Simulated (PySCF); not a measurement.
Match the calculated data to a structure.

All candidates are C5H10SSi.

- Rotational structure: rotational constants A, B, C: 3.036, 1.191, 0.951 GHz [GFN2-xTB]
- 13C NMR: chemical shifts (computed TMS as zero) by class: 253.6 (1 C), 164.9 (1 C), 149.7 (1 C), 44.7 (1 C), -6.9 (1 C) ppm [GIAO PBE0/pcSseg-1]
- Dipole: 2.50 D [PBE0/def2-SVPD]
- 1H NMR: chemical shifts (computed TMS as zero) by class: 7.87 (1 H), 7.27 (1 H), 4.58 (2 H), 3.14 (3 H), 0.31 (3 H) ppm [GIAO PBE0/pcSseg-1]
- UV, first state: lowest singlet excitation: 2.13 eV (582 nm, f = 0.000) [TDDFT PBE0/def2-SVPD]
- NMR, other nuclei: isotropic shieldings of nuclei other than C and H, by class: 409 (1 Si), -455 (1 S) ppm [GIAO PBE0/pcSseg-1]
- Triplet: lowest triplet excitation (Tamm–Dancoff): 1.72 eV [TDA PBE0/def2-SVPD]
- UV, strongest line: among the 8 lowest singlet transitions: S2 at 4.19 eV (296 nm, f = 0.110) [TDDFT PBE0/def2-SVPD]
- Polarisability: 111.0 au [PBE0/def2-SVPD]

Gas-phase values; electronic properties from PySCF, density fitting. Levels stand in brackets. Isolated species at its GFN2-xTB geometry (one conformer only). GFN2-xTB frequencies show an imaginary mode (60i cm⁻¹), so this geometry is no minimum at that level. NMR classes are plain means over equivalent atoms (diastereotopic ones count apart unless rotation or inversion swaps them), as if these changed places fast.

Question: Which candidate is it?
A. `CC1=CCC[SiH2]S1`
B. `C=C1C[C@@H]1CS[SiH3]`
C. `CCC(=C=S)[SiH2]C`
D. `C[SiH2]/C=C\C(C)=S`
E. `CC(=S)[C@@H]1CC[SiH2]1`

Answer: D. It is `C[SiH2]/C=C\C(C)=S`. Numbering: `[CH3:1][SiH2:2]/[CH:3]=[CH:4]\[C:5]([CH3:6])=[S:7]`. Its formula, C5H10SSi, gives 2 degrees of unsaturation: 0 rings and 2 π bonds in the structure found. 5 carbons fall into 5 classes; from least to most shielded: thiocarbonyl carbon [C5] (253.6 ppm), alkene CH carbon [C3] (164.9 ppm), alkene CH carbon [C4] (149.7 ppm), methyl carbon [C6] (44.7 ppm), Si-methyl carbon [C1] (-6.9 ppm). Hydrogen classes from least to most shielded: 1 H on an alkene CH carbon, C4 (7.87 ppm), 1 H on an alkene CH carbon, C3 (7.27 ppm), 2 H on an SiH2 silicon, Si2 (4.58 ppm), 3 H on a methyl carbon, C6 (3.14 ppm), 3 H on an Si-methyl carbon, C1 (0.31 ppm). The other shieldings belong to: 409 ppm, SiH2 silicon [Si2]; -455 ppm, thiocarbonyl sulfur [S7]. S1 is mainly HOMO→LUMO (weight 0.99); the largest Löwdin shares of the orbital it empties are 0.67 on the thiocarbonyl sulfur, 0.09 on the thiocarbonyl carbon, 0.05 on the SiH2 silicon and 0.05 on the methyl carbon, of the orbital it fills 0.28 on the thiocarbonyl sulfur, 0.25 on the thiocarbonyl carbon, 0.20 on an alkene CH carbon and 0.10 on an alkene CH carbon. The optimised geometry has point group C1 and is an asymmetric top.

The others, at the same levels:
- `CCC(=C=S)[SiH2]C` fails: its computed 13C shifts are 245.4 (1 C), 62.4 (1 C), 23.8 (1 C), 17.0 (1 C), -8.2 (1 C) ppm, 1H shifts are 4.55 (2 H), 1.96 (2 H), 1.39 (3 H), 0.31 (3 H) ppm and lowest singlet excitation is 2.59 eV (479 nm, f = 0.000) (against 2.13 eV).
- `CC(=S)[C@@H]1CC[SiH2]1` fails: its computed 13C shifts are 266.7 (1 C), 58.6 (1 C), 41.4 (1 C), 28.2 (1 C), 3.8 (1 C) ppm, 1H shifts are 5.22 (1 H), 4.41 (1 H), 4.25 (1 H), 4.14 (1 H), 2.82 (3 H), 2.35 (1 H), 1.55 (1 H), 1.40 (1 H) ppm and lowest singlet excitation is 2.72 eV (456 nm, f = 0.000) (against 2.13 eV).
- `CC1=CCC[SiH2]S1` fails: its computed 13C shifts are 142.8 (1 C), 135.8 (1 C), 30.6 (1 C), 26.2 (1 C), 13.1 (1 C) ppm, 1H shifts are 6.44 (1 H), 4.71 (2 H), 2.16 (2 H), 2.12 (3 H), 0.96 (2 H) ppm and lowest singlet excitation is 5.41 eV (229 nm, f = 0.032) (against 2.13 eV).
- `C=C1C[C@@H]1CS[SiH3]` fails: its computed 13C shifts are 141.2 (1 C), 112.5 (1 C), 41.9 (1 C), 19.6 (1 C), 14.4 (1 C) ppm, 1H shifts are 6.30 (1 H), 5.90 (1 H), 4.66 (3 H), 3.29 (1 H), 1.95 (1 H), 1.53 (1 H), 1.42 (1 H), 0.92 (1 H) ppm and lowest singlet excitation is 5.52 eV (225 nm, f = 0.003) (against 2.13 eV).

Each candidate is one conformer, not necessarily the lowest. The conformers computed, where there is a choice (atom-mapped SMILES and torsion angles):
- `[CH3:1][SiH2:2]/[CH:3]=[CH:4]\[C:5]([CH3:6])=[S:7]`: C1–Si2–C3–C4 -81°, C3–C4–C5–C6 -170°
- `[CH3:1][CH2:2][C:3](=[C:4]=[S:5])[SiH2:6][CH3:7]`: C1–C2–C3–C4 -4°, C2–C3–Si6–C7 179°
- `[CH3:1][C:2](=[S:3])[C@@H:4]1[CH2:5][CH2:6][SiH2:7]1`: C1–C2–C4–C5 -162°
- `[CH2:1]=[C:2]1[CH2:3][C@@H:4]1[CH2:5][S:6][SiH3:7]`: C3–C4–C5–S6 -142°, C4–C5–S6–Si7 -63°

The conformers of `CC1=CCC[SiH2]S1` aren't listed.

Wall time of the runs with 17 atoms in the input: PBE0/pcSseg-1 NMR shielding (5 runs), 51 to 72 s each; TDDFT PBE0/def2-SVPD (5 runs), 84 to 98 s each. They ran on one thread of Arm Neoverse N1. The times give a sense of scale, and aren't a controlled comparison. The hosts were shared, so the times are rough.
